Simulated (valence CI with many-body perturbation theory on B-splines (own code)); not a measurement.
Results of a calculation; reference values are marked as such.
**Hyperfine factors and g values of Bk LXXXV**

Method: valence CI with perturbative core correlation (CI+MBPT): three valence electrons over a frozen Dirac-Fock core [Ne], a basis of 11 s, 11 p, 10 d, 8 f, 5 g, 2 h functions for each j, with the one-electron correlation potential Σ1, the two-electron term Σ2, the three-electron term Σ3, Breit, model QED; selected CI, second order for the rest, scaled by the run's own slope (own B-spline code, finite nucleus).

No measured spectrum was set against this ion. As an estimate, large intervals hold to a few tenths of a per cent, small ones and those within an open d or f shell to about a per cent.

A/g_I is the dipole constant over the nuclear g factor μ/I (μ in nuclear magnetons, uniformly magnetised nucleus), B/Q the quadrupole constant per barn. Both hold the static response of the core; the bare values leave it out. Large factors of s and p1/2 electrons are usually good to 5 to 10 %; those of open d and f shells near neutrality can be off by tens of per cent, and small factors of p3/2, d and f electrons come from cancelling terms and can be off by a factor of two or in sign, in half-filled shells by more. B is blank for J = 1/2, where it vanishes, and for nearly pure S terms. Energies count from the lowest level.

Levels are named by their leading jj configuration (3d3/2^4 stands for four electrons in 3d with j = 3/2), which in mixed levels can hold well under half, so a name can repeat and another be missing. Letters in brackets count levels of one name in rising energy.

```csv
Level,E (Ry),g,A/g_I (MHz),A/g_I bare,B/Q (MHz/b),B/Q bare
(3s^2 3p1/2) J=1/2,0.00,0.629,9250000,9110000,,
(3s 3p1/2^2) J=1/2,19.60,2.013,2.50e+07,2.46e+07,,
(3s^2 3p3/2) J=3/2,101.72,1.309,580000,576000,1240000,1230000
(3s 3p1/2 3p3/2) J=3/2 [a],117.92,1.585,4800000,4730000,1020000,1010000
(3s 3p1/2 3p3/2) J=5/2,119.89,1.311,7170000,7050000,1130000,1120000
(3s 3p1/2 3p3/2) J=3/2 [b],121.52,0.962,1070000,1070000,433000,431000
(3s 3p1/2 3p3/2) J=1/2,123.06,1.293,-1.05e+07,-1.03e+07,,
(3s^2 3d3/2) J=3/2,126.64,0.840,-21700,-6870,360000,361000
(3s 3p1/2 3d3/2) J=3/2 [a],139.53,0.622,-1680000,-1630000,320000,323000
(3p1/2^2 3p3/2) J=3/2,141.57,1.136,1820000,1800000,830000,822000
(3s 3p1/2 3d3/2) J=5/2,141.69,0.994,7020000,6910000,169000,174000
(3s 3p1/2 3d3/2) J=1/2,144.68,0.413,-1.09e+07,-1.07e+07,,
(3s 3p1/2 3d3/2) J=3/2 [b],146.05,1.254,5350000,5260000,382000,380000
(3s^2 3d5/2) J=5/2,146.06,1.178,162000,168000,245000,247000
(3s 3p1/2 3d5/2) J=5/2 [a],162.65,1.340,2250000,2230000,229000,231000
(3p1/2^2 3d3/2) J=3/2,163.18,0.770,317000,320000,224000,229000
(3s 3p1/2 3d5/2) J=7/2,164.30,1.216,4980000,4900000,143000,147000
(3s 3p1/2 3d5/2) J=5/2 [b],165.36,1.023,-63700,-49900,218000,220000
(3s 3p1/2 3d5/2) J=3/2,165.67,1.113,-6540000,-6420000,131000,133000
(3p1/2^2 3d5/2) J=5/2,185.92,1.178,103000,117000,203000,206000
(3s 3p3/2^2) J=5/2,220.76,1.432,5480000,5390000,117000,116000
(3s 3p3/2^2) J=1/2,224.73,1.943,2.51e+07,2.47e+07,,
(3s 3p3/2^2) J=3/2,225.48,1.178,-4330000,-4250000,-96100,-95100
(3s 3p3/2 3d3/2) J=5/2 [a],241.16,1.190,3900000,3850000,80900,80100
(3p1/2 3p3/2^2) J=3/2,242.23,1.415,1170000,1160000,-72400,-72700
(3s 3p3/2 3d3/2) J=1/2 [a],243.45,2.031,1.67e+07,1.64e+07,,
(3s 3p3/2 3d3/2) J=3/2 [a],243.63,1.235,350000,355000,68100,64500
(3p1/2 3p3/2^2) J=1/2,244.22,0.734,2660000,2630000,,
(3s 3p3/2 3d3/2) J=7/2,244.23,1.189,3940000,3880000,1440000,1430000
(3s 3p3/2 3d3/2) J=5/2 [b],244.64,1.131,898000,895000,699000,692000
(3s 3p3/2 3d3/2) J=3/2 [b],247.53,1.004,1400000,1390000,-603000,-596000
(3s 3p3/2 3d3/2) J=5/2 [c],248.63,0.992,-290000,-273000,534000,534000
(3s 3p3/2 3d3/2) J=1/2 [b],249.52,0.615,6940000,6830000,,
(3p1/2 3p3/2 3d3/2) J=5/2 [a],261.83,0.944,2430000,2400000,-84700,-82100
(3s 3p3/2 3d5/2) J=9/2,262.24,1.308,3040000,3000000,1490000,1480000
(3p1/2 3p3/2 3d3/2) J=3/2 [a],262.80,0.868,1370000,1360000,-681000,-674000
(3p1/2 3p3/2 3d3/2) J=1/2 [a],263.15,0.166,4660000,4580000,,
(3p1/2 3p3/2 3d3/2) J=7/2,263.69,0.992,1670000,1650000,1410000,1410000
(3s 3p3/2 3d5/2) J=5/2 [a],264.52,1.333,4660000,4590000,-671000,-663000
(3s 3p3/2 3d5/2) J=7/2 [a],265.28,1.263,2110000,2080000,608000,605000
```

Timing: the calculation behind this took 51 s (wall time) on one thread of Intel Xeon Platinum 8559C (Emerald Rapids). The host was shared with other jobs.
